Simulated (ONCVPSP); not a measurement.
## Building the ONCV potential for cerium (Ce) (PBE, fully relativistic).

Input for ONCVPSP 4.0.1:

```
# ATOM AND REFERENCE CONFIGURATION
# atsym  z   nc   nv     iexc    psfile
  Ce 58.00    8    6        4      upf
#
#   n    l    f
    1    0    2.00
    2    0    2.00
    2    1    6.00
    3    0    2.00
    3    1    6.00
    3    2   10.00
    4    0    2.00
    4    1    6.00
    4    2   10.00
    4    3    1.00
    5    0    2.00
    5    1    6.00
    5    2    1.00
    6    0    2.00
#
# PSEUDOPOTENTIAL AND OPTIMIZATION
# lmax
    3
#
#   l,   rc,      ep,       ncon, nbas, qcut
    0    2.35    0.00    4    7    4.50
    1    1.85    0.00    4    7    4.30
    2    1.05    0.00    4    9   13.70
    3    1.00    0.00    3    8   17.90
#
# LOCAL POTENTIAL
# lloc, lpopt,  rc(5),   dvloc0
    4    3    0.85    4.00
#
# VANDERBILT-KLEINMAN-BYLANDER PROJECTORs
# l, nproj, debl
    0    2    2.70
    1    1    0.40
    2    2    2.80
    3    1    2.90
#
# MODEL CORE CHARGE
# icmod, fcfact, rcfact
    1    0.40    0.00
#
# LOG DERIVATIVE ANALYSIS
# epsh1, epsh2, depsh
   -6.00    5.00    0.04
#
# OUTPUT GRID
# rlmax, drl
    6.00    0.01
#
# TEST CONFIGURATIONS
# ncnf
    4
# nvcnf
#   n    l    f
    6
    4    2   10.00
    4    3    1.00
    5    0    2.00
    5    1    6.00
    5    2    1.00
    6    0    1.00
#
    6
    4    2   10.00
    4    3    1.00
    5    0    2.00
    5    1    6.00
    5    2    1.00
    6    0    0.00
#
    6
    4    2   10.00
    4    3    1.00
    5    0    2.00
    5    1    6.00
    5    2    0.00
    6    0    0.00
#
    6
    4    2    9.00
    4    3    1.00
    5    0    2.00
    5    1    6.00
    5    2    1.00
    6    0    2.00
#
```

Command:

```bash
oncvpspr.x < Ce.dat > Ce.out
```

Resulting log (shortened: citation, most of the input echo, consistency checks and plot data are left out):

```
ONCVPSP  (Optimized Norm-Conservinng Vanderbilt PSeudopotential)
relativistic version 4.0.1

#   n    l    f        energy (Ha)
    1    0    2.00    -1.4786460D+03
    2    0    2.00    -2.3665167D+02
    2    1    6.00    -2.0700820D+02    -2.2342059D+02
    3    0    2.00    -5.0959683D+01
    3    1    6.00    -4.2134440D+01    -4.5359799D+01
    3    2   10.00    -3.1657144D+01    -3.2349690D+01
    4    0    2.00    -1.0311878D+01
    4    1    6.00    -7.5396893D+00    -8.2323480D+00
    4    2   10.00    -4.0057596D+00    -4.1271141D+00
    4    3    1.00    -1.9238257D-01    -2.0457595D-01
    5    0    2.00    -1.4897640D+00
    5    1    6.00    -8.2255991D-01    -9.2342679D-01
    5    2    1.00    -1.0941039D-01    -1.1682732D-01
    6    0    2.00    -1.3761068D-01

Reference configufation results
  iterations    28
  all-electron total energy (Ha)   -8.86518331D+03

Begin loop to  construct optimized pseudo wave functions
and semi-local pseudopoentials for all angular momenta

Calculating optimized projector #   1

 for l=   0

    Fraction of norm inside rc  0.939260
    Optimizing pswf for qcut=   4.51 a_B^-1,  ecut=  10.15 Ha
    Residual kinetic energy error=  6.57D-05 Ha

    Energy error per electron        Cutoff
         Ha          eV             Ha
         0.01000     0.27211        5.87
         0.00100     0.02721        8.16
         0.00010     0.00272        9.83
         0.00001     0.00027       21.59

Calculating optimized projector #   2

 for l=   0

    Fraction of norm inside rc  0.060210
    Optimizing pswf for qcut=   4.51 a_B^-1,  ecut=  10.15 Ha
    Residual kinetic energy error=  5.82D-05 Ha

    Energy error per electron        Cutoff
         Ha          eV             Ha
         0.01000     0.27211        3.59
         0.00100     0.02721        7.53
         0.00010     0.00272        9.67
         0.00001     0.00027       17.84

Calculating optimized projector #   1

 for l=   1

    Fraction of norm inside rc  0.592164
    Optimizing pswf for qcut=   4.30 a_B^-1,  ecut=   9.26 Ha
    Residual kinetic energy error=  5.31D-03 Ha

    Energy error per electron        Cutoff
         Ha          eV             Ha
         0.01000     0.27211        7.61
         0.00100     0.02721       30.18
         0.00010     0.00272       41.61
         0.00001     0.00027       49.87

Calculating optimized projector #   1

 for l=   1

    Fraction of norm inside rc  0.646985
    Optimizing pswf for qcut=   4.30 a_B^-1,  ecut=   9.26 Ha
    Residual kinetic energy error=  5.24D-03 Ha

    Energy error per electron        Cutoff
         Ha          eV             Ha
         0.01000     0.27211        6.90
         0.00100     0.02721       31.63
         0.00010     0.00272       42.06
         0.00001     0.00027       55.41

Calculating optimized projector #   1

 for l=   2

    Fraction of norm inside rc  0.861697
    Optimizing pswf for qcut=  13.69 a_B^-1,  ecut=  93.65 Ha
    Residual kinetic energy error=  5.02D-06 Ha

    Energy error per electron        Cutoff
         Ha          eV             Ha
         0.01000     0.27211       60.61
         0.00100     0.02721       72.47
         0.00010     0.00272       82.43
         0.00001     0.00027       90.57

Calculating optimized projector #   2

 for l=   2

    Fraction of norm inside rc  0.028107
    Optimizing pswf for qcut=  13.69 a_B^-1,  ecut=  93.65 Ha
    Residual kinetic energy error=  9.70D-07 Ha

    Energy error per electron        Cutoff
         Ha          eV             Ha
         0.01000     0.27211       46.16
         0.00100     0.02721       62.07
         0.00010     0.00272       74.60
         0.00001     0.00027       84.71

Calculating optimized projector #   1

 for l=   2

    Fraction of norm inside rc  0.869836
    Optimizing pswf for qcut=  13.69 a_B^-1,  ecut=  93.65 Ha
    Residual kinetic energy error=  6.21D-06 Ha

    Energy error per electron        Cutoff
         Ha          eV             Ha
         0.01000     0.27211       61.45
         0.00100     0.02721       73.28
         0.00010     0.00272       83.14
         0.00001     0.00027       91.95

Calculating optimized projector #   2

 for l=   2

    Fraction of norm inside rc  0.029112
    Optimizing pswf for qcut=  13.69 a_B^-1,  ecut=  93.65 Ha
    Residual kinetic energy error=  1.31D-06 Ha

    Energy error per electron        Cutoff
         Ha          eV             Ha
         0.01000     0.27211       47.46
         0.00100     0.02721       63.29
         0.00010     0.00272       75.83
         0.00001     0.00027       85.72

Calculating optimized projector #   1

 for l=   3

    Fraction of norm inside rc  0.533636
    Optimizing pswf for qcut=  17.90 a_B^-1,  ecut= 160.27 Ha
    Residual kinetic energy error=  1.26D-06 Ha

    Energy error per electron        Cutoff
         Ha          eV             Ha
         0.01000     0.27211      102.01
         0.00100     0.02721      120.13
         0.00010     0.00272      134.31
         0.00001     0.00027      145.94

Calculating optimized projector #   1

 for l=   3

    Fraction of norm inside rc  0.540778
    Optimizing pswf for qcut=  17.90 a_B^-1,  ecut= 160.27 Ha
    Residual kinetic energy error=  1.04D-06 Ha

    Energy error per electron        Cutoff
         Ha          eV             Ha
         0.01000     0.27211      102.43
         0.00100     0.02721      120.50
         0.00010     0.00272      134.75
         0.00001     0.00027      146.28

Construct Vanderbilt / Kleinmman-Bylander projectors

B matrix Hermiticity error, ll=  0  kap= -1
   1   2    9.2459D-05

  Orthonormal projector coefficients  1.3573E+01  1.0460E+00

B matrix Hermiticity error, ll=  2  kap= -3
   1   2    6.6704D-04

  Orthonormal projector coefficients -4.2154E+00 -9.3230E-01

B matrix Hermiticity error, ll=  2  kap=  2
   1   2    7.0726D-04

  Orthonormal projector coefficients -4.5637E+00 -8.9798E-01

 Orthonormal scalar projector coefficients, l =  1
  7.4622E+00  5.3674E-03

 Orthonormal spin-orbit projector coefficients, l =  1
 -3.8424E-01  2.0848E-01

 Orthonormal scalar projector coefficients, l =  2
 -4.3537E+00 -9.1723E-01 -2.3378E-03 -7.3259E-06

 Orthonormal spin-orbit projector coefficients, l =  2
  1.5292E-01 -5.4401E-02  2.7198E-02 -1.3434E-04

 Orthonormal scalar projector coefficients, l =  3
 -1.5781E+01 -1.2963E-05

 Orthonormal spin-orbit projector coefficients, l =  3
  3.3678E-02 -2.0247E-03

Model core correction analysis
  based on d2Exc/dn_idn_j

d2excae - all-electron derivatives

   -2.538846D-02   -1.683186D-02   -5.739084D-03   -3.658235D-03
   -1.010318D-03   -5.428645D-04
   -1.683260D-02   -1.494087D-02   -1.082361D-02   -8.136558D-03
   -2.545359D-03   -6.848048D-04
   -5.740223D-03   -1.079053D-02   -1.976411D-02   -1.673102D-02
   -5.694580D-03   -8.232059D-04
   -3.660995D-03   -8.134950D-03   -1.685880D-02   -1.582760D-02
   -6.504779D-03   -4.847344D-04
   -1.015114D-03   -2.676646D-03   -6.142427D-03   -7.034683D-03
   -3.968117D-03   -5.903652D-05
   -5.445922D-04   -7.761286D-04   -1.059071D-03   -8.497396D-04
   -3.603501D-04   -8.341985D-05

d2excps - pseudofunction derivatives with no core correction

   -4.775643D-02   -3.186522D-02   -1.262184D-02   -5.666959D-03
   -1.923331D-03   -1.200119D-03
   -3.186672D-02   -2.543891D-02   -1.709799D-02   -1.195579D-02
   -3.796126D-03   -1.125015D-03
   -1.262363D-02   -1.705091D-02   -2.294867D-02   -2.089291D-02
   -7.179281D-03   -8.683115D-04
   -5.670920D-03   -1.195335D-02   -2.107445D-02   -2.146247D-02
   -8.757520D-03   -5.033738D-04
   -1.930192D-03   -3.982775D-03   -7.815949D-03   -9.511117D-03
   -5.545967D-03   -4.144077D-05
   -1.202600D-03   -1.254932D-03   -1.203694D-03   -1.022478D-03
   -4.698602D-04   -9.352774D-05

rms 2nd derivative error    6.180391E-03

Polynomial model core charge

d2excps - pseudofunction derivatives with core correction

   -3.183686D-02   -2.214579D-02   -9.837046D-03   -4.840509D-03
   -1.299079D-03   -9.024945D-04
   -2.214687D-02   -1.912942D-02   -1.496021D-02   -1.116125D-02
   -3.444630D-03   -9.054982D-04
   -9.838700D-03   -1.491316D-02   -2.175707D-02   -2.030293D-02
   -7.114109D-03   -7.538917D-04
   -4.844418D-03   -1.115880D-02   -2.048431D-02   -2.116376D-02
   -8.765142D-03   -4.462711D-04
   -1.305886D-03   -3.631132D-03   -7.750294D-03   -9.518165D-03
   -5.520371D-03   -3.211450D-05
   -9.049538D-04   -1.035310D-03   -1.089011D-03   -9.649890D-04
   -4.602173D-04   -8.267725D-05

rms 2nd derivative error    2.805373E-03

Pseudoatom total energy -208.991446

Diagnostic tests using Vanderbilt-Kleinman-Bylander pseudopotentials
  relativistic with J = L +/- 1/2 projectors

   l  kap   rcore       rmatch      e in        delta e    norm test   slope test

   0  -1   2.3611069   2.4327953  -1.4897640   0.0000006   1.0001104   1.0001067
   0  -1   2.3611069   2.4327953  -0.1376107   0.0000013   1.0000229   1.0000190

   1  -2   1.8586449   1.9150774  -0.8225599  -0.0000085   0.9999978   1.0000224
   1   1   1.8586449   1.9150774  -0.9234268  -0.0000014   0.9999996   1.0000017

   2  -3   1.0529028   1.0848712  -4.0057596  -0.0003330   1.0003352   1.0003536
   2   2   1.0529028   1.0848712  -4.1271141  -0.0001731   1.0003658   1.0003355
   2  -3   1.0529028   1.0848712  -0.1094104   0.0000072   0.9999772   1.0001455
   2   2   1.0529028   1.0848712  -0.1168273   0.0000578   1.0002629   1.0003557

   3  -4   1.0037011   1.0341757  -0.1923826   0.0000036   1.0000098   1.0000186
   3   3   1.0037011   1.0341757  -0.2045759   0.0001924   1.0000579   0.9996916

Diagnostic tests using Vanderbilt-Kleinman-Bylander pseudopotentials
  relativistic with scalar and spin-orbit non-local projectors

   l  kap   rcore       rmatch      e in        delta e    norm test   slope test

   0  -1   2.3611069   2.4327953  -1.4897640   0.0000006   1.0001104   1.0001067
   0  -1   2.3611069   2.4327953  -0.1376107   0.0000013   1.0000229   1.0000190

   1  -2   1.8586449   1.9150774  -0.8225599  -0.0009700   1.0002860   0.9981689
   1   1   1.8586449   1.9150774  -0.9234268  -0.0010615   1.0004463   0.9986886

   2  -3   1.0529028   1.0848712  -4.0057596   0.0000828   1.0003356   1.0004452
   2   2   1.0529028   1.0848712  -4.1271141   0.0002195   1.0003674   1.0004192
   2  -3   1.0529028   1.0848712  -0.1094104   0.0000105   1.0000275   1.0001559
   2   2   1.0529028   1.0848712  -0.1168273   0.0000605   1.0002992   1.0003632

   3  -4   1.0037011   1.0341757  -0.1923826   0.0000046   1.0000099   1.0000208
   3   3   1.0037011   1.0341757  -0.2045759   0.0001934   1.0000580   0.9996937

Ghost test for J = L + 1/2

 Testing for bound ghosts
   n   l    E NL Schr. Eq   E Basis Diag.   E Cutoff

       0                       -6.258872     34.15  WARNING - GHOST(-)
   1   0       -1.489763       -1.489691     34.15
   2   0       -0.137609       -0.112887     34.15

       1                       -2.721003     44.68  WARNING - GHOST(-)
   2   1       -0.822568       -0.822174     44.68

   3   2       -4.006093       -4.006062    401.02
   4   2       -0.109403        0.231046    401.02

   4   3       -0.192379       -0.166915    293.30

 Testing for highly-localized positive-energy ghosts
       l    <radius>/rc     E Basis Diag.   E Cutoff

Ghost test for J = L - 1/2

 Testing for bound ghosts
   n   l    E NL Schr. Eq   E Basis Diag.   E Cutoff

       0                       -6.258872     34.15  WARNING - GHOST(-)
   1   0       -1.489763       -1.489691     34.15
   2   0       -0.137609       -0.112887     34.15

       1                       -2.186293     44.68  WARNING - GHOST(-)
   2   1       -0.923428       -0.923163     44.68

   3   2       -4.127287       -4.127259    401.02
   4   2       -0.116770        0.209591    401.02

   4   3       -0.204384       -0.180032    293.30

 Testing for highly-localized positive-energy ghosts
       l    <radius>/rc     E Basis Diag.   E Cutoff

Test configuration 0

   n   l kap    f        eae           eps        diff
   1   0  -1  2.0000-1478.64600023
   2   0  -1  2.0000 -236.65167498
   2   1  -2  4.0000 -207.00819758
   2   1   1  2.0000 -223.42058714
   3   0  -1  2.0000  -50.95968330
   3   1  -2  4.0000  -42.13443950
   3   1   1  2.0000  -45.35979869
   3   2  -3  6.0000  -31.65714371
   3   2   2  4.0000  -32.34969003
   4   0  -1  2.0000  -10.31187825
   4   1  -2  4.0000   -7.53968931
   4   1   1  2.0000   -8.23234803
   4   2  -3  6.0000   -4.00575959   -4.00609264   -3.33E-04
   4   2   2  4.0000   -4.12711415   -4.12728721   -1.73E-04
   4   3  -4  0.5714   -0.19238257   -0.19237895    3.62E-06
   4   3   3  0.4286   -0.20457595   -0.20438354    1.92E-04
   5   0  -1  2.0000   -1.48976404   -1.48976347    5.74E-07
   5   1  -2  4.0000   -0.82255991   -0.82256844   -8.53E-06
   5   1   1  2.0000   -0.92342679   -0.92342820   -1.41E-06
   5   2  -3  0.6000   -0.10941039   -0.10940321    7.18E-06
   5   2   2  0.4000   -0.11682732   -0.11676955    5.78E-05
   6   0  -1  2.0000   -0.13761068   -0.13760942    1.27E-06

    Total energies and differences
      AE_ref= -8.86518331E+03  AE_tst= -8.86518331E+03  dif=  0.00E+00
      PS_ref= -2.08991446E+02  PS_tst= -2.08991446E+02  dif=  8.53E-14
      PSP excitation error= -8.53E-14

Test configuration 1

   n   l kap    f        eae           eps        diff
   1   0  -1  2.0000-1478.86499119
   2   0  -1  2.0000 -236.86966700
   2   1  -2  4.0000 -207.22622922
   2   1   1  2.0000 -223.63866066
   3   0  -1  2.0000  -51.17749701
   3   1  -2  4.0000  -42.35225348
   3   1   1  2.0000  -45.57762534
   3   2  -3  6.0000  -31.87494193
   3   2   2  4.0000  -32.56749083
   4   0  -1  2.0000  -10.52954980
   4   1  -2  4.0000   -7.75732211
   4   1   1  2.0000   -8.44999894
   4   2  -3  6.0000   -4.22328267   -4.22465113   -1.37E-03
   4   2   2  4.0000   -4.34464796   -4.34586994   -1.22E-03
   4   3  -4  0.5714   -0.40919996   -0.40987918   -6.79E-04
   4   3   3  0.4286   -0.42143726   -0.42193668   -4.99E-04
   5   0  -1  2.0000   -1.70663417   -1.70697468   -3.41E-04
   5   1  -2  4.0000   -1.03879359   -1.03883369   -4.01E-05
   5   1   1  2.0000   -1.13992360   -1.14001373   -9.01E-05
   5   2  -3  0.6000   -0.31115134   -0.31110972    4.16E-05
   5   2   2  0.4000   -0.31960834   -0.31951036    9.80E-05
   6   0  -1  1.0000   -0.31193184   -0.31195972   -2.79E-05

    Total energies and differences
      AE_ref= -8.86518331E+03  AE_tst= -8.86496022E+03  dif=  2.23E-01
      PS_ref= -2.08991446E+02  PS_tst= -2.08768350E+02  dif=  2.23E-01
      PSP excitation error= -8.44E-06

Test configuration 2

   n   l kap    f        eae           eps        diff
   1   0  -1  2.0000-1479.12244531
   2   0  -1  2.0000 -237.12570909
   2   1  -2  4.0000 -207.48232521
   2   1   1  2.0000 -223.89481704
   3   0  -1  2.0000  -51.43308907
   3   1  -2  4.0000  -42.60784345
   3   1   1  2.0000  -45.83324461
   3   2  -3  6.0000  -32.13054416
   3   2   2  4.0000  -32.82310074
   4   0  -1  2.0000  -10.78470483
   4   1  -2  4.0000   -8.01239423
   4   1   1  2.0000   -8.70511273
   4   2  -3  6.0000   -4.47815943   -4.48171478   -3.56E-03
   4   2   2  4.0000   -4.59954593   -4.60298705   -3.44E-03
   4   3  -4  0.5714   -0.66238564   -0.66452293   -2.14E-03
   4   3   3  0.4286   -0.67470679   -0.67668262   -1.98E-03
   5   0  -1  2.0000   -1.95928500   -1.96029751   -1.01E-03
   5   1  -2  4.0000   -1.28902383   -1.28916887   -1.45E-04
   5   1   1  2.0000   -1.39100069   -1.39129659   -2.96E-04
   5   2  -3  0.6000   -0.54172836   -0.54168821    4.01E-05
   5   2   2  0.4000   -0.55132049   -0.55121975    1.01E-04
   6   0  -1  0.0000   -0.50554209   -0.50554209    0.00E+00

    Total energies and differences
      AE_ref= -8.86518331E+03  AE_tst= -8.86455306E+03  dif=  6.30E-01
      PS_ref= -2.08991446E+02  PS_tst= -2.08361123E+02  dif=  6.30E-01
      PSP excitation error= -7.91E-05

Test configuration 3

   n   l kap    f        eae           eps        diff
   1   0  -1  2.0000-1479.51602163
   2   0  -1  2.0000 -237.52279521
   2   1  -2  4.0000 -207.87932620
   2   1   1  2.0000 -224.29171577
   3   0  -1  2.0000  -51.82714532
   3   1  -2  4.0000  -43.00187312
   3   1   1  2.0000  -46.22742060
   3   2  -3  6.0000  -32.52521448
   3   2   2  4.0000  -33.21783291
   4   0  -1  2.0000  -11.17579949
   4   1  -2  4.0000   -8.40331757
   4   1   1  2.0000   -9.09615729
   4   2  -3  6.0000   -4.86896803   -4.87591508   -6.95E-03
   4   2   2  4.0000   -4.99039483   -4.99731747   -6.92E-03
   4   3  -4  0.5714   -1.04663719   -1.05099456   -4.36E-03
   4   3   3  0.4286   -1.05922753   -1.06345278   -4.23E-03
   5   0  -1  2.0000   -2.33737894   -2.33898999   -1.61E-03
   5   1  -2  4.0000   -1.65449609   -1.65469820   -2.02E-04
   5   1   1  2.0000   -1.76046575   -1.76081456   -3.49E-04
   5   2  -3  0.0000   -0.86428395   -0.86428395    0.00E+00
   5   2   2  0.0000   -0.87592640   -0.87592640    0.00E+00
   6   0  -1  0.0000   -0.75952093   -0.75952093    0.00E+00

    Total energies and differences
      AE_ref= -8.86518331E+03  AE_tst= -8.86384869E+03  dif=  1.33E+00
      PS_ref= -2.08991446E+02  PS_tst= -2.07656670E+02  dif=  1.33E+00
      PSP excitation error= -1.54E-04

Test configuration 4

psatom_r: WARNING lschvkbb convergence error n,l,kap,iter=   2   1   1

4
ea(ii),et,emin,emax -1.322799E+00 -1.336622E+00 -1.336622E+00 -1.336622E+00

psatom_r: WARNING lschvkbb convergence error n,l,kap,iter=   2   1   1

5
ea(ii),et,emin,emax -1.322799E+00 -1.335480E+00 -1.335480E+00 -1.335480E+00

psatom_r: WARNING lschvkbb convergence error n,l,kap,iter=   3   2  -3

6
ea(ii),et,emin,emax -4.709737E+00 -4.238763E+00 -4.238763E+00 -4.238763E+00

psatom_r: WARNING lschvkbb convergence error n,l,kap,iter=   4   3  -4

6
ea(ii),et,emin,emax -8.019368E-01 -7.217431E-01 -7.217431E-01 -7.217431E-01

psatom_r: WARNING lschvkbb convergence error n,l,kap,iter=   1   0  -1

6
ea(ii),et,emin,emax -1.955646E+00 -1.760082E+00 -1.760082E+00 -1.760082E+00

psatom_r: WARNING lschvkbb convergence error n,l,kap,iter=   2   1  -2

6
ea(ii),et,emin,emax -1.216352E+00 -1.094717E+00 -1.094717E+00 -1.094717E+00

psatom_r: WARNING lschvkbb convergence error n,l,kap,iter=   4   2  -3

6
ea(ii),et,emin,emax -4.162525E-01 -3.746273E-01 -3.746273E-01 -3.746273E-01

psatom_r: WARNING lschvkbb convergence error n,l,kap,iter=   4   3  -4

7
ea(ii),et,emin,emax -8.019368E-01 -7.217431E-01 -7.217431E-01 -7.217431E-01

psatom_r: WARNING lschvkbb convergence error n,l,kap,iter=   4   3  -4

8
ea(ii),et,emin,emax -8.019368E-01 -8.821305E-01 -8.821305E-01 -8.821305E-01

psatom_r: WARNING lschvkbb convergence error n,l,kap,iter=   2   1  -2

8
ea(ii),et,emin,emax -1.180285E+00 -1.298313E+00 -1.298313E+00 -1.298313E+00

psatom_r: WARNING lschvkbb convergence error n,l,kap,iter=   4   2  -3

8
ea(ii),et,emin,emax -4.023872E-01 -4.426259E-01 -4.426259E-01 -4.426259E-01

psatom_r: WARNING lschvkbb convergence error n,l,kap,iter=   4   3  -4

9
ea(ii),et,emin,emax -8.019368E-01 -8.821305E-01 -8.821305E-01 -8.821305E-01

psatom_r: WARNING lschvkbb convergence error n,l,kap,iter=   2   1  -2

9
ea(ii),et,emin,emax -1.180285E+00 -1.298313E+00 -1.298313E+00 -1.298313E+00

psatom_r: WARNING lschvkbb convergence error n,l,kap,iter=   4   2  -3

9
ea(ii),et,emin,emax -4.023872E-01 -4.426259E-01 -4.426259E-01 -4.426259E-01

psatom_r: WARNING lschvkbb convergence error n,l,kap,iter=   3   2  -3

:
ea(ii),et,emin,emax -4.959446E+00 -4.463502E+00 -4.463502E+00 -4.463502E+00

psatom_r: WARNING lschvkbb convergence error n,l,kap,iter=   4   3  -4

:
ea(ii),et,emin,emax -8.019368E-01 -7.217431E-01 -7.217431E-01 -7.217431E-01

psatom_r: WARNING lschvkbb convergence error n,l,kap,iter=   1   0  -1

:
ea(ii),et,emin,emax -2.065925E+00 -2.272518E+00 -2.272518E+00 -2.272518E+00

psatom_r: WARNING lschvkbb convergence error n,l,kap,iter=   2   1  -2

:
ea(ii),et,emin,emax -1.180285E+00 -1.298313E+00 -1.298313E+00 -1.298313E+00

psatom_r: WARNING lschvkbb convergence error n,l,kap,iter=   4   2  -3

:
ea(ii),et,emin,emax -4.023872E-01 -3.621484E-01 -3.621484E-01 -3.621484E-01

psatom_r: WARNING lschvkbb convergence error n,l,kap,iter=   2   0  -1

:
ea(ii),et,emin,emax -3.811996E-01 -4.193196E-01 -4.193196E-01 -4.193196E-01
run_config_r: WARNING for fully non-local PS atom,
 WARNING no output for configuration 5
```

Note: ghosts flagged at negative energy: s at -170.3 eV, p3/2 at -74.0 eV, p1/2 at -59.5 eV; no localised positive-energy state flagged. A true bound ghost makes a file unfit for plane-wave use.

The run took about 14 s on one core of a shared server CPU.
